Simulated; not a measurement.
**Nudged elastic band run: AlH7O2Si2**

input.yaml

```yaml
crystal:
  periodic: [false, false, false]
  atoms:
    - { symbol: Al, position_ang: [0.374505, -0.087048, -0.19068] }
    - { symbol: O, position_ang: [0.477845, -0.085557, 1.504729] }
    - { symbol: Si, position_ang: [-0.196109, -0.364877, 2.978139] }
    - { symbol: H, position_ang: [-1.402966, -1.236139, 2.861153] }
    - { symbol: H, position_ang: [0.78926, -1.042052, 3.86509] }
    - { symbol: H, position_ang: [-0.608601, 0.92026, 3.609161] }
    - { symbol: H, position_ang: [1.586729, 0.419748, -1.050736] }
    - { symbol: O, position_ang: [-1.039683, -0.639345, -0.947001] }
    - { symbol: Si, position_ang: [-2.540303, -1.300449, -1.040762] }
    - { symbol: H, position_ang: [-2.622615, -2.553285, -0.235561] }
    - { symbol: H, position_ang: [-3.566023, -0.347123, -0.528464] }
    - { symbol: H, position_ang: [-2.861537, -1.625133, -2.457668] }
basis:
  gaussian: { orbitals: "6-31G*" }
hamiltonian:
  xc: pbe0
  dispersion: d4
neb:
  order_check: false
  images: 9
  f_tol: 0.05
  max_iterations: 51
  final_atoms:
    - { symbol: Al, position_ang: [0.3432584, 0.089026, -1.01520812] }
    - { symbol: O, position_ang: [0.93218942, 0.05853696, 0.91499089] }
    - { symbol: Si, position_ang: [-0.26231783, -0.59975109, 2.00845353] }
    - { symbol: H, position_ang: [-0.51590077, -2.05402512, 1.90269131] }
    - { symbol: H, position_ang: [0.57525644, -0.45759279, 3.25039325] }
    - { symbol: H, position_ang: [-1.44812936, 0.24628337, 2.27398203] }
    - { symbol: H, position_ang: [1.77230416, 0.3276889, 1.31161496] }
    - { symbol: O, position_ang: [-1.08248138, -0.59998857, -0.11499104] }
    - { symbol: Si, position_ang: [-2.62082527, -1.11136333, -0.46906121] }
    - { symbol: H, position_ang: [-3.12078735, -1.92654561, 0.67394648] }
    - { symbol: H, position_ang: [-3.54757257, 0.03830027, -0.66976998] }
    - { symbol: H, position_ang: [-2.63449189, -1.951569, -1.69964208] }
  initial_path:
    images:
      - { positions_ang: [[0.374505, -0.087048, -0.19068], [0.477845, -0.085557, 1.504729], [-0.196109, -0.364877, 2.978139], [-1.402966, -1.236139, 2.861153], [0.78926, -1.042052, 3.86509], [-0.608601, 0.92026, 3.609161], [1.586729, 0.419748, -1.050736], [-1.039683, -0.639345, -0.947001], [-2.540303, -1.300449, -1.040762], [-2.622615, -2.553285, -0.235561], [-3.566023, -0.347123, -0.528464], [-2.861537, -1.625133, -2.457668]] }
      - { positions_ang: [[0.30112231, -0.07162723, -0.15230226], [0.63599341, -0.06947509, 1.50932697], [-0.16769819, -0.37154879, 2.87972819], [-1.31793383, -1.23546948, 2.63357511], [0.71122908, -1.05932878, 3.82534773], [-0.63379611, 0.90110107, 3.46786021], [1.61977572, 0.33239849, -0.79362342], [-1.13742079, -0.5132339, -0.93726315], [-2.56905647, -1.28563124, -0.99925391], [-2.55660803, -2.4860453, -0.15541064], [-3.6480427, -0.40827645, -0.51642515], [-2.8470624, -1.67386331, -2.3941597]] }
      - { positions_ang: [[0.22773962, -0.05620645, -0.11392451], [0.79414182, -0.05339317, 1.51392494], [-0.13928737, -0.37822059, 2.78131738], [-1.23290165, -1.23479996, 2.40599721], [0.63319815, -1.07660555, 3.78560547], [-0.65899122, 0.88194214, 3.32655942], [1.65282243, 0.24504898, -0.53651084], [-1.23515858, -0.3871228, -0.92752529], [-2.59780995, -1.27081348, -0.95774581], [-2.49060107, -2.41880561, -0.07526027], [-3.73006239, -0.46942989, -0.5043863], [-2.83258781, -1.72259363, -2.3306514]] }
      - { positions_ang: [[0.15435694, -0.04078568, -0.07554677], [0.95229023, -0.03731126, 1.51852292], [-0.11087656, -0.38489238, 2.68290656], [-1.14786948, -1.23413043, 2.17841932], [0.55516723, -1.09388233, 3.7458632], [-0.68418633, 0.86278321, 3.18525863], [1.68586915, 0.15769947, -0.27939825], [-1.33289636, -0.2610117, -0.91778744], [-2.62656342, -1.25599571, -0.91623772], [-2.4245941, -2.35156591, 0.00489009], [-3.81208209, -0.53058334, -0.49234745], [-2.81811321, -1.77132394, -2.2671431]] }
      - { positions_ang: [[0.08097425, -0.0253649, -0.03716902], [1.11043864, -0.02122934, 1.52312089], [-0.08246574, -0.39156417, 2.58449575], [-1.0628373, -1.23346091, 1.95084143], [0.47713631, -1.1111591, 3.70612094], [-0.70938144, 0.84362429, 3.04395784], [1.71891586, 0.07034996, -0.02228567], [-1.43063415, -0.1349006, -0.90804958], [-2.6553169, -1.24117795, -0.87472962], [-2.35858713, -2.28432622, 0.08504045], [-3.89410178, -0.59173678, -0.4803086], [-2.80363862, -1.82005426, -2.2036348]] }
      - { positions_ang: [[0.00759156, -0.00994413, 0.00120872], [1.26858705, -0.00514743, 1.52771886], [-0.05405493, -0.39823597, 2.48608494], [-0.97780513, -1.23279139, 1.72326354], [0.39910538, -1.12843588, 3.66637867], [-0.73457655, 0.82446536, 2.90265705], [1.75196258, -0.01699955, 0.23482691], [-1.52837194, -0.0087895, -0.89831173], [-2.68407037, -1.22636019, -0.83322153], [-2.29258016, -2.21708652, 0.16519081], [-3.97612148, -0.65289023, -0.46826975], [-2.78916402, -1.86878457, -2.1401265]] }
      - { positions_ang: [[0.07472493, 0.0098499, -0.20207465], [1.20130753, 0.00758945, 1.40517327], [-0.09570751, -0.43853899, 2.39055866], [-0.88542426, -1.39703814, 1.75914909], [0.43433559, -0.99426726, 3.58318159], [-0.87728711, 0.70882896, 2.77692205], [1.75603089, 0.05193814, 0.45018452], [-1.43919383, -0.12702932, -0.74164759], [-2.67142135, -1.20336082, -0.76038946], [-2.4582216, -2.15897834, 0.26694195], [-3.8904117, -0.51465213, -0.50856979], [-2.75822959, -1.88534146, -2.05202962]] }
      - { positions_ang: [[0.1418583, 0.02964392, -0.40535802], [1.134028, 0.02032633, 1.28262767], [-0.13736009, -0.47884201, 2.29503237], [-0.79304339, -1.56128488, 1.79503464], [0.46956581, -0.86009864, 3.4999845], [-1.01999767, 0.59319256, 2.65118704], [1.76009921, 0.12087583, 0.66554213], [-1.35001571, -0.24526913, -0.58498346], [-2.65877233, -1.18036145, -0.6875574], [-2.62386304, -2.10087016, 0.36869308], [-3.80470191, -0.37641403, -0.54886984], [-2.72729517, -1.90189834, -1.96393273]] }
      - { positions_ang: [[0.20899166, 0.04943795, -0.60864139], [1.06674847, 0.0330632, 1.16008208], [-0.17901267, -0.51914504, 2.19950609], [-0.70066252, -1.72553163, 1.8309202], [0.50479602, -0.72593003, 3.41678742], [-1.16270823, 0.47755617, 2.52545204], [1.76416753, 0.18981352, 0.88089974], [-1.2608376, -0.36350895, -0.42831932], [-2.64612331, -1.15736207, -0.61472534], [-2.78950448, -2.04276197, 0.47044421], [-3.71899213, -0.23817593, -0.58916989], [-2.69636074, -1.91845523, -1.87583585]] }
      - { positions_ang: [[0.27612503, 0.06923198, -0.81192476], [0.99946895, 0.04580008, 1.03753648], [-0.22066525, -0.55944806, 2.10397981], [-0.60828164, -1.88977838, 1.86680575], [0.54002623, -0.59176141, 3.33359033], [-1.3054188, 0.36191977, 2.39971703], [1.76823584, 0.25875121, 1.09625735], [-1.17165949, -0.48174876, -0.27165518], [-2.63347429, -1.1343627, -0.54189327], [-2.95514591, -1.98465379, 0.57219535], [-3.63328235, -0.09993783, -0.62946993], [-2.66542632, -1.93501211, -1.78773897]] }
      - { positions_ang: [[0.3432584, 0.089026, -1.01520812], [0.93218942, 0.05853696, 0.91499089], [-0.26231783, -0.59975109, 2.00845353], [-0.51590077, -2.05402512, 1.90269131], [0.57525644, -0.45759279, 3.25039325], [-1.44812936, 0.24628337, 2.27398203], [1.77230416, 0.3276889, 1.31161496], [-1.08248138, -0.59998857, -0.11499104], [-2.62082527, -1.11136333, -0.46906121], [-3.12078735, -1.92654561, 0.67394648], [-3.54757257, 0.03830027, -0.66976998], [-2.63449189, -1.951569, -1.69964208]] }
```

Command:

```bash
$ dft run input.yaml --threads 2 --pin off --max-ram 3072MiB --backend cpu --events-out ev --progress --plain --runs-dir out
```

Output, in part (warnings, iteration lines, the closing report on the highest movable image, with atoms numbered from 0):

```
NEB end point (image 0): max|allowed force component| = 2.166e-2 eV/Å (the criterion of neb.relax_end_points is 1.000e-2)
NEB end point (image 10): max|allowed force component| = 1.368e-2 eV/Å (the criterion of neb.relax_end_points is 1.000e-2)
NEB iter   1: max|band force component| = 2.118e1 eV/Å  barrier→ = 5.5358 eV  barrier← = 3.9189 eV  Δτ_max = 0.2000 Å  (275 SCF iters)
NEB iter   2: max|band force component| = 4.129e0 eV/Å  barrier→ = 4.0325 eV  barrier← = 2.4156 eV  Δτ_max = 0.2000 Å  (256 SCF iters)
NEB iter   3: max|band force component| = 1.562e0 eV/Å  barrier→ = 3.3047 eV  barrier← = 1.6878 eV  Δτ_max = 0.2000 Å  (250 SCF iters)
NEB iter   4: max|band force component| = 1.140e0 eV/Å  barrier→ = 2.9029 eV  barrier← = 1.2860 eV  Δτ_max = 0.2000 Å  (251 SCF iters)
NEB iter   5: max|band force component| = 6.149e-1 eV/Å  barrier→ = 2.5958 eV  barrier← = 0.9789 eV  Δτ_max = 0.2000 Å  (253 SCF iters)
NEB iter   6: max|band force component| = 1.683e0 eV/Å  barrier→ = 2.4770 eV  barrier← = 0.8601 eV  CI = image 6  Δτ_max = 0.1988 Å  (248 SCF iters)
NEB iter   7: max|band force component| = 2.070e0 eV/Å  barrier→ = 2.8507 eV  barrier← = 1.2338 eV  CI = image 6  Δτ_max = 0.1995 Å  (245 SCF iters)
NEB iter   8: max|band force component| = 8.099e-1 eV/Å  barrier→ = 3.1434 eV  barrier← = 1.5265 eV  CI = image 6  Δτ_max = 0.2000 Å  (243 SCF iters)
NEB iter   9: max|band force component| = 6.964e-1 eV/Å  barrier→ = 3.0972 eV  barrier← = 1.4803 eV  CI = image 6  Δτ_max = 0.1978 Å  (241 SCF iters)
NEB iter  10: max|band force component| = 4.497e-1 eV/Å  barrier→ = 3.0892 eV  barrier← = 1.4723 eV  CI = image 6  Δτ_max = 0.2000 Å  (246 SCF iters)
NEB iter  11: max|band force component| = 5.112e-1 eV/Å  barrier→ = 3.0794 eV  barrier← = 1.4625 eV  CI = image 6  Δτ_max = 0.1003 Å  (244 SCF iters)
NEB iter  12: max|band force component| = 3.269e-1 eV/Å  barrier→ = 3.0707 eV  barrier← = 1.4538 eV  CI = image 6  Δτ_max = 0.1004 Å  (229 SCF iters)
NEB iter  13: max|band force component| = 3.860e-1 eV/Å  barrier→ = 3.0625 eV  barrier← = 1.4456 eV  CI = image 6  Δτ_max = 0.1002 Å  (232 SCF iters)
NEB iter  14: max|band force component| = 3.884e-1 eV/Å  barrier→ = 3.0546 eV  barrier← = 1.4377 eV  CI = image 6  Δτ_max = 0.1982 Å  (229 SCF iters)
NEB iter  15: max|band force component| = 2.746e-1 eV/Å  barrier→ = 3.0459 eV  barrier← = 1.4289 eV  CI = image 6  Δτ_max = 0.1186 Å  (233 SCF iters)
NEB iter  16: max|band force component| = 1.308e-1 eV/Å  barrier→ = 3.0393 eV  barrier← = 1.4224 eV  CI = image 6  Δτ_max = 0.1220 Å  (225 SCF iters)
NEB iter  17: max|band force component| = 1.141e-1 eV/Å  barrier→ = 3.0341 eV  barrier← = 1.4172 eV  CI = image 6  Δτ_max = 0.1296 Å  (227 SCF iters)
NEB iter  18: max|band force component| = 1.142e-1 eV/Å  barrier→ = 3.0297 eV  barrier← = 1.4127 eV  CI = image 6  Δτ_max = 0.0654 Å  (225 SCF iters)
NEB iter  19: max|band force component| = 9.433e-2 eV/Å  barrier→ = 3.0263 eV  barrier← = 1.4094 eV  CI = image 6  Δτ_max = 0.0652 Å  (228 SCF iters)
NEB iter  20: max|band force component| = 9.097e-2 eV/Å  barrier→ = 3.0234 eV  barrier← = 1.4065 eV  CI = image 6  Δτ_max = 0.0650 Å  (235 SCF iters)
NEB iter  21: max|band force component| = 8.314e-2 eV/Å  barrier→ = 3.0207 eV  barrier← = 1.4038 eV  CI = image 6  Δτ_max = 0.0649 Å  (231 SCF iters)
NEB iter  22: max|band force component| = 8.993e-2 eV/Å  barrier→ = 3.0185 eV  barrier← = 1.4016 eV  CI = image 6  Δτ_max = 0.0326 Å  (229 SCF iters)
NEB iter  23: max|band force component| = 7.901e-2 eV/Å  barrier→ = 3.0171 eV  barrier← = 1.4002 eV  CI = image 6  Δτ_max = 0.0326 Å  (227 SCF iters)
NEB iter  24: max|band force component| = 6.591e-2 eV/Å  barrier→ = 3.0158 eV  barrier← = 1.3989 eV  CI = image 6  Δτ_max = 0.0327 Å  (224 SCF iters)
NEB iter  25: max|band force component| = 4.711e-2 eV/Å  barrier→ = 3.0145 eV  barrier← = 1.3976 eV  CI = image 6  Δτ_max = 0.0326 Å  (227 SCF iters)
NEB iter  26: max|band force component| = 5.198e-2 eV/Å  barrier→ = 3.0133 eV  barrier← = 1.3963 eV  CI = image 6  Δτ_max = 0.0657 Å  (26 SCF iters)
NEB iter  27: max|band force component| = 1.045e-1 eV/Å  barrier→ = 3.0115 eV  barrier← = 1.3946 eV  CI = image 6  Δτ_max = 0.0328 Å  (228 SCF iters)
NEB iter  28: max|band force component| = 9.967e-2 eV/Å  barrier→ = 3.0104 eV  barrier← = 1.3935 eV  CI = image 6  Δτ_max = 0.0327 Å  (229 SCF iters)
NEB iter  29: max|band force component| = 6.776e-2 eV/Å  barrier→ = 3.0095 eV  barrier← = 1.3925 eV  CI = image 6  Δτ_max = 0.0326 Å  (217 SCF iters)
NEB iter  30: max|band force component| = 5.733e-2 eV/Å  barrier→ = 3.0085 eV  barrier← = 1.3916 eV  CI = image 6  Δτ_max = 0.0327 Å  (217 SCF iters)
NEB iter  31: max|band force component| = 4.907e-2 eV/Å  barrier→ = 3.0076 eV  barrier← = 1.3907 eV  CI = image 6  Δτ_max = 0.0000 Å  (443 SCF iters)
Total energy: -26546.13022429 eV, -975.5522921294 hartree
Atom 0 at     0.086102    -0.359484    -0.427431 Å, force     0.000611     0.015602     0.011381 eV/Å
Atom 1 at     0.453468    -0.136683     1.372414 Å, force    -0.006663    -0.025473     0.004433 eV/Å
Atom 2 at     0.370957    -0.403386     3.040170 Å, force    -0.002177     0.008653    -0.002263 eV/Å
Atom 3 at     0.552225    -1.848014     3.344786 Å, force     0.002597     0.001516     0.001708 eV/Å
Atom 4 at     1.455148     0.374098     3.693487 Å, force    -0.000623     0.002703    -0.001033 eV/Å
Atom 5 at    -0.951984     0.048227     3.545895 Å, force    -0.000077    -0.000997     0.000703 eV/Å
Atom 6 at     1.502480    -0.184011     0.552809 Å, force     0.003765     0.005947    -0.009146 eV/Å
Atom 7 at    -1.558911    -0.629966    -0.783966 Å, force     0.007781    -0.017863    -0.010969 eV/Å
Atom 8 at    -3.026499    -1.089023    -1.357546 Å, force    -0.004102    -0.001169     0.011554 eV/Å
Atom 9 at    -3.596844    -2.178856    -0.514556 Å, force    -0.002666     0.001938    -0.000117 eV/Å
Atom 10 at    -3.973671     0.061176    -1.342104 Å, force     0.002401     0.002514    -0.003928 eV/Å
Atom 11 at    -2.921969    -1.595077    -2.756558 Å, force    -0.000848     0.006629    -0.002322 eV/Å
Dipole moment:     0.036824    -0.033546     0.246180 e Å
```

The forces met the threshold. The band force fell under the threshold earlier too, but the program's further tests of the path sent the band on. Neighbouring images differ by up to 2.4 eV, so the band resolves the path poorly. A vibrational analysis at the climbing image gives one clearly imaginary mode, 1490i cm⁻¹: a first-order saddle point. The orbitals stay closed-shell, which can raise the energy where a bond breaks towards radicals; this wasn't checked here.

Final band (atoms are numbered from 1 in the order of the input):

```
image  path coordinate (Å)  energy (eV)  Al1–H7 (Å)  O2–H7 (Å)
    0                 0.00         0.00        1.57       2.83
    1                 1.00         0.00        1.57       2.83
    2                 2.00         0.00        1.57       2.83
    3                 3.00         0.01        1.57       2.83
    4                 4.00         0.01        1.57       2.83
    5                 4.99         0.60        1.56       2.33
    6                 5.99         3.01        1.73       1.33
    7                 7.15         1.87        2.57       0.97
    8                 8.32         1.76        2.65       0.97
    9                 9.48         1.65        2.72       0.97
   10                10.65         1.62        2.74       0.97
```

The run took 15 min on 2 threads of Arm Neoverse V1, on a shared host, peak memory 0.23 GiB.
